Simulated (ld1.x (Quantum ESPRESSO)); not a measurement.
**Building the ultrasoft potential for Ni (PBE, scalar-relativistic).**

Input for ld1.x (Quantum ESPRESSO) 7.5:

```
&input
   title='Ni', zed=28., rel=1, dft='PBE', iswitch=3,
   config='[Ar] 3d8 4s2 4p0 4f-2',
   nld=4, rlderiv=1.50, eminld=-10.0, emaxld=5.0, deld=0.04
 /
 &inputp
   pseudotype=3, tm=.true., lloc=-1, rcloc=0.70,
   nlcc=.false.,
   which_augfun='PSQ', rmatch_augfun=0.75,
   file_pseudopw='Ni.UPF', file_wfcaegen='ae.wfc', file_wfcncgen='nc.wfc', file_beta='beta', file_chi='chi', file_wfcusgen='us.wfc'
 /
8
3S  1  0   2.00   0.00  1.00  1.10  0.0
4S  2  0   2.00   0.00  1.00  1.10  0.0
3P  2  1   6.00   0.00  1.10  1.25  0.0
4P  3  1   0.00   0.00  1.10  1.25  0.0
3D  3  2   8.00   0.00  0.65  0.80  0.0
3D  3  2   0.00   0.65  0.65  0.80  0.0
4F  4  3  -2.00   0.20  1.10  1.35  0.0
4F  4  3  -2.00   1.50  1.10  1.35  0.0
 &test
   configts(1)='3s2 3p6 3d8 4s2 4p0'
 /
```

Command:

```bash
ld1.x < Ni.in > Ni.out
```

Output (shortened: banner, matrices, multipoles, cross overlaps and the repeated all-electron block are left out):

```
Program LD1 v.7.5
     --------------------------- All-electron run ----------------------------

     Ni
     scalar relativistic calculation

     atomic number is 28.00
     dft =PBE   lsd =0 sic =0 latt =0  beta=0.20 tr2=1.0E-14
     Exchange-correlation= PBE
                           (   1   4   3   4   0   0   0)
     mesh =1195 r(mesh) =  98.77016 a.u. xmin = -7.00 dx = 0.01250
     1 Ry =  13.60569312 eV, c = 137.03599908

     n l     nl                  e(Ry)          e(Ha)          e(eV)
     1 0     1S 1( 2.00)      -603.5861      -301.7930     -8212.2067
     2 0     2S 1( 2.00)       -72.1633       -36.0817      -981.8319
     2 1     2P 1( 6.00)       -62.0831       -31.0415      -844.6830
     3 0     3S 1( 2.00)        -8.1627        -4.0813      -111.0590
     3 1     3P 1( 6.00)        -5.2469        -2.6235       -71.3877
     3 2     3D 1( 8.00)        -0.6522        -0.3261        -8.8739
     4 0     4S 1( 2.00)        -0.4147        -0.2074        -5.6426
     4 1     4P 1( 0.00)        -0.0900        -0.0450        -1.2251

     final scf error:  5.7E-15 reached in  36 iterations

     Etot =   -3041.077413 Ry,   -1520.538706 Ha,  -41375.966038 eV

     Ekin =    3083.311555 Ry,    1541.655777 Ha,   41950.590818 eV
     Encl =   -7298.922555 Ry,   -3649.461277 Ha,  -99306.900411 eV
     Eh   =    1300.991314 Ry,     650.495657 Ha,   17700.888570 eV
     Exc  =    -126.457726 Ry,     -63.228863 Ha,   -1720.545015 eV

     normalization and overlap integrals

     s(1S/1S) =  1.000000  <r> =   0.0541  <r2> =    0.0039  r(max) =   0.0353
     s(2S/2S) =  1.000000  <r> =   0.2449  <r2> =    0.0708  r(max) =   0.2055
     s(2P/2P) =  1.000000  <r> =   0.2153  <r2> =    0.0569  r(max) =   0.1641
     s(3S/3S) =  1.000000  <r> =   0.7400  <r2> =    0.6327  r(max) =   0.6410
     s(3P/3P) =  1.000000  <r> =   0.7785  <r2> =    0.7159  r(max) =   0.6491
     s(3D/3D) =  1.000000  <r> =   1.0109  <r2> =    1.3884  r(max) =   0.6331
     s(4S/4S) =  1.000000  <r> =   2.8073  <r2> =    9.2343  r(max) =   2.2374
     s(4P/4P) =  1.000000  <r> =   4.3854  <r2> =   23.4935  r(max) =   3.1750

     ------------------------ End of All-electron run ------------------------

     --------------------- Generating US pseudopotential ---------------------

      Generating local potential from pseudized AE potential:
      Matching radius rcloc =   0.7000

      Local pseudo, rcloc= 0.700 Estimated cut-off energy=    50.23 Ry
      Wfc-us  3S rcutus= 1.097  Estimated cut-off energy=    43.74 Ry
      Wfc-us  4S rcutus= 1.097  Estimated cut-off energy=    85.63 Ry
      Wfc-us  3P rcutus= 1.243  Estimated cut-off energy=    54.22 Ry
      Wfc-us  4P rcutus= 1.243  Estimated cut-off energy=   100.21 Ry
      Wfc-us  3D rcutus= 0.793  Estimated cut-off energy=   178.98 Ry
      Wfc-us  3D rcutus= 0.793  Estimated cut-off energy=   182.96 Ry
      Wfc-us  4F rcutus= 1.340  Estimated cut-off energy=    77.35 Ry
      Wfc-us  4F rcutus= 1.340  Estimated cut-off energy=    78.29 Ry

     Q pseudized with Bessel functions
     Expected ecutrho=    1176.4683 due to l1=  3   l2=  3

     ------------------- End of pseudopotential generation -------------------

     Computing logarithmic derivative in   1.50918
     Computing logarithmic derivative in   1.50918
     Computing the partial wave expansion
     R is outside the sphere for l=    0 j= 0.00
     R is outside the sphere for l=    0 j= 0.00
     R is outside the sphere for l=    1 j= 0.00
     R is outside the sphere for l=    1 j= 0.00
     R is outside the sphere for l=    2 j= 0.00
     R is outside the sphere for l=    2 j= 0.00
     R is outside the sphere for l=    3 j= 0.00
     R is outside the sphere for l=    3 j= 0.00

     ---------------------- Testing the pseudopotential ----------------------

     Ni
     scalar relativistic calculation

     atomic number is 28.00   valence charge is 18.00
     dft =PBE   lsd =0 sic =0 latt =0  beta=0.20 tr2=1.0E-14
     mesh =1195 r(mesh) =  98.77016 xmin = -7.00 dx = 0.01250

     n l     nl             e AE (Ry)        e PS (Ry)    De AE-PS (Ry)
     1 0     3S   1( 2.00)       -8.16269       -8.16262       -0.00007
     2 1     3P   1( 6.00)       -5.24690       -5.24685       -0.00006
     3 2     3D   1( 8.00)       -0.65222       -0.65216       -0.00006
     2 0     4S   1( 2.00)       -0.41473       -0.41471       -0.00002
     3 1     4P   1( 0.00)       -0.09004       -0.09003       -0.00001

     eps = 3.5E-15  iter =  6

     Etot =   -3041.077413 Ry,   -1520.538706 Ha,  -41375.966038 eV
     Etotps =  -339.483279 Ry,    -169.741639 Ha,   -4618.905313 eV

     Ekin =     156.581163 Ry,      78.290581 Ha,    2130.395249 eV
     Encl =    -825.364223 Ry,    -412.682112 Ha,  -11229.652334 eV
     Ehrt =     295.648254 Ry,     147.824127 Ha,    4022.499415 eV
     Ecxc =     -32.946969 Ry,     -16.473484 Ha,    -448.266343 eV
     Epseu=      66.598496 Ry,      33.299248 Ha,     906.118700 eV

     ---------------------- End of pseudopotential test ----------------------
```

The ghost test of this file was not conclusive. Its overlap operator is not positive definite in a basis up to 400 Ry (lowest eigenvalue p -0.46, f -124.15), so the file is unfit for use: the generalised eigenproblem breaks down once the basis is large enough, and its test numbers describe a broken file.

Generation and configuration tests took about 4 s on one core of a shared server CPU.

Transferability test of the new file with ld1.x, input:

```
&input
   title='Ni', zed=28., rel=1, dft='PBE', iswitch=2,
   config='[Ar] 3d8 4s2 4p0 4f-2'
 /
 &test
   file_pseudo='Ni.UPF', nconf=8,
   configts(1)='3s2 3p6 3d8 4s2 4p0',
   configts(2)='3s2 3p6 3d8 4s1 4p0',
   configts(3)='3s2 3p6 3d8 4s0 4p0',
   configts(4)='3s2 3p6 3d7 4s0 4p0',
   configts(5)='3s2 3p6 3d8 4s1 4p1',
   configts(6)='3s2 3p6 3d7 4s2 4p0',
   configts(7)='3s2 3p6 3d6 4s0 4p0',
   configts(8)='3s2 3p5 3d8 4s2 4p0'
 /
```

```bash
ld1.x < Ni.test.in > Ni.test.out
```

Pseudopotential blocks of its output, shortened (energy terms left out):

```
     ---------------------- Testing the pseudopotential ----------------------

     n l     nl             e AE (Ry)        e PS (Ry)    De AE-PS (Ry)
     1 0     3S   1( 2.00)       -8.16269       -8.16262       -0.00007
     2 1     3P   1( 6.00)       -5.24690       -5.24685       -0.00006
     3 2     3D   1( 8.00)       -0.65222       -0.65216       -0.00006
     2 0     4S   1( 2.00)       -0.41473       -0.41471       -0.00002
     3 1     4P   1( 0.00)       -0.09004       -0.09003       -0.00001

     eps = 3.5E-15  iter =  6

     Etot =   -3041.077413 Ry,   -1520.538706 Ha,  -41375.966038 eV
     Etotps =  -339.483279 Ry,    -169.741639 Ha,   -4618.905313 eV

     ---------------------- End of pseudopotential test ----------------------

          ---------------------- Testing the pseudopotential ----------------------

     n l     nl             e AE (Ry)        e PS (Ry)    De AE-PS (Ry)
     1 0     3S   1( 2.00)       -8.83216       -8.83252        0.00036
     2 1     3P   1( 6.00)       -5.91742       -5.91765        0.00023
     3 2     3D   1( 8.00)       -1.31740       -1.31744        0.00004
     2 0     4S   1( 1.00)       -0.96899       -0.96895       -0.00003
     3 1     4P   1( 0.00)       -0.55731       -0.55727       -0.00003

     eps = 2.7E-15  iter = 12

     Etot =   -3040.392221 Ry,   -1520.196111 Ha,  -41366.643535 eV
     Etotps =  -338.798048 Ry,    -169.399024 Ha,   -4609.582271 eV
     dEtot_ae =       0.685191 Ry
     dEtot_ps =       0.685231 Ry,   Delta E=      -0.000040 Ry

     ---------------------- End of pseudopotential test ----------------------

          ---------------------- Testing the pseudopotential ----------------------

     n l     nl             e AE (Ry)        e PS (Ry)    De AE-PS (Ry)
     1 0     3S   1( 2.00)       -9.60968       -9.61066        0.00099
     2 1     3P   1( 6.00)       -6.69549       -6.69617        0.00067
     3 2     3D   1( 8.00)       -2.08483       -2.08503        0.00019
     2 0     4S   1( 0.00)       -1.59120       -1.59116       -0.00003
     3 1     4P   1( 0.00)       -1.10409       -1.10405       -0.00003

     eps = 3.8E-16  iter = 10

     Etot =   -3039.116953 Ry,   -1519.558476 Ha,  -41349.292622 eV
     Etotps =  -337.522690 Ry,    -168.761345 Ha,   -4592.230135 eV
     dEtot_ae =       1.960460 Ry
     dEtot_ps =       1.960589 Ry,   Delta E=      -0.000129 Ry

     ---------------------- End of pseudopotential test ----------------------

          ---------------------- Testing the pseudopotential ----------------------

     n l     nl             e AE (Ry)        e PS (Ry)    De AE-PS (Ry)
     1 0     3S   1( 2.00)      -11.06764      -11.06596       -0.00168
     2 1     3P   1( 6.00)       -8.13681       -8.13532       -0.00149
     3 2     3D   1( 7.00)       -3.45909       -3.45794       -0.00114
     2 0     4S   1( 0.00)       -2.46040       -2.46044        0.00004
     3 1     4P   1( 0.00)       -1.87049       -1.87135        0.00085

     eps = 2.6E-15  iter =  9

     Etot =   -3036.363194 Ry,   -1518.181597 Ha,  -41311.825830 eV
     Etotps =  -334.769129 Ry,    -167.384564 Ha,   -4554.766030 eV
     dEtot_ae =       4.714218 Ry
     dEtot_ps =       4.714150 Ry,   Delta E=       0.000068 Ry

     ---------------------- End of pseudopotential test ----------------------

          ---------------------- Testing the pseudopotential ----------------------

     n l     nl             e AE (Ry)        e PS (Ry)    De AE-PS (Ry)
     1 0     3S   1( 2.00)       -8.30856       -8.30892        0.00036
     2 1     3P   1( 6.00)       -5.39320       -5.39348        0.00029
     3 2     3D   1( 8.00)       -0.79458       -0.79456       -0.00002
     2 0     4S   1( 1.00)       -0.50585       -0.50584       -0.00001
     3 1     4P   1( 1.00)       -0.15545       -0.15544       -0.00001

     eps = 5.5E-15  iter = 11

     Etot =   -3040.739645 Ry,   -1520.369823 Ha,  -41371.370482 eV
     Etotps =  -339.145483 Ry,    -169.572741 Ha,   -4614.309360 eV
     dEtot_ae =       0.337767 Ry
     dEtot_ps =       0.337796 Ry,   Delta E=      -0.000029 Ry

     ---------------------- End of pseudopotential test ----------------------

          ---------------------- Testing the pseudopotential ----------------------

     n l     nl             e AE (Ry)        e PS (Ry)    De AE-PS (Ry)
     1 0     3S   1( 2.00)       -9.34722       -9.34518       -0.00204
     2 1     3P   1( 6.00)       -6.41800       -6.41654       -0.00146
     3 2     3D   1( 7.00)       -1.76401       -1.76280       -0.00121
     2 0     4S   1( 2.00)       -1.10187       -1.10191        0.00004
     3 1     4P   1( 0.00)       -0.64399       -0.64419        0.00020

     eps = 7.3E-15  iter = 14

     Etot =   -3039.892641 Ry,   -1519.946321 Ha,  -41359.846405 eV
     Etotps =  -338.298980 Ry,    -169.149490 Ha,   -4602.792103 eV
     dEtot_ae =       1.184771 Ry
     dEtot_ps =       1.184299 Ry,   Delta E=       0.000472 Ry

     ---------------------- End of pseudopotential test ----------------------

          ---------------------- Testing the pseudopotential ----------------------

     n l     nl             e AE (Ry)        e PS (Ry)    De AE-PS (Ry)
     1 0     3S   1( 2.00)      -12.72141      -12.71402       -0.00740  !
     2 1     3P   1( 6.00)       -9.77000       -9.76404       -0.00596  !
     3 2     3D   1( 6.00)       -5.03277       -5.02844       -0.00434
     2 0     4S   1( 0.00)       -3.43415       -3.43397       -0.00018
     3 1     4P   1( 0.00)       -2.75178       -2.75566        0.00388

     eps = 2.0E-15  iter = 10

     Etot =   -3032.132874 Ry,   -1516.066437 Ha,  -41254.269391 eV
     Etotps =  -330.541104 Ry,    -165.270552 Ha,   -4497.240820 eV
     dEtot_ae =       8.944539 Ry
     dEtot_ps =       8.942175 Ry,   Delta E=       0.002363 Ry

     ---------------------- End of pseudopotential test ----------------------

          ---------------------- Testing the pseudopotential ----------------------

     n l     nl             e AE (Ry)        e PS (Ry)    De AE-PS (Ry)
     1 0     3S   1( 2.00)       -9.42248       -9.42486        0.00239
     2 1     3P   1( 5.00)       -6.49249       -6.49277        0.00027
     3 2     3D   1( 8.00)       -1.82240       -1.82014       -0.00226
     2 0     4S   1( 2.00)       -1.10930       -1.10949        0.00019
     3 1     4P   1( 0.00)       -0.64713       -0.64700       -0.00014

     eps = 2.3E-15  iter = 10

     Etot =   -3035.232496 Ry,   -1517.616248 Ha,  -41296.441893 eV
     Etotps =  -333.636139 Ry,    -166.818069 Ha,   -4539.350918 eV
     dEtot_ae =       5.844917 Ry
     dEtot_ps =       5.847140 Ry,   Delta E=      -0.002223 Ry

     ---------------------- End of pseudopotential test ----------------------
```
